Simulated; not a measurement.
Results of a calculation; reference values are marked as such.
The table gives one normalised radial function P(r) = r R(r) of Th29+ in [Kr] 4d10 4f14 5s1 (r in bohr). Level of theory: scalar-relativistic Kohn-Sham, exchange-only LDA, spin-polarised, spherical densities, point nucleus; open shells are filled with parallel spins first (spin-orbit coupling, left out, can overturn this in heavy ions) (a radial shooting solver on a logarithmic mesh with Libxc functionals).

r	P
0.002064	0.2364
0.002666	0.2666
0.003472	0.2942
0.004521	0.3128
0.005886	0.3150
0.007604	0.2919
0.009901	0.2312
0.01289	0.1238
0.01665	-0.0263
0.02169	-0.2131
0.02824	-0.3887
0.03677	-0.4770
0.0475	-0.3947
0.06185	-0.0920
0.08053	0.3474
0.1049	0.6584
0.1355	0.5261
0.1764	-0.1238
0.2297	-0.8285
0.2991	-0.8315
0.3863	0.0597
0.503	1.1897
0.655	1.5492
0.8461	1.0377
1.102	0.3677
1.435	0.0630
1.868	0.0044

Which n and l does it have? It may be an empty orbital.

Answer. n = 5, l = 0: the number of nodes gives n - l - 1 = 4, the rise at small r (about r^(l+1), flatter next to the nucleus through relativity) gives l, and the extent must fit the shell. The curve is that of 5s up; the table hardly tells the two spins apart. 5s up: eigenvalue -971.92 eV, 4 radial nodes at r = 0.0160, 0.0656, 0.169, 0.381 bohr, <r> = 0.636 bohr, 90 % of the charge inside 0.885 bohr.

Run time: the calculation behind this took 0.27 s (wall time) on one thread (processor not recorded).
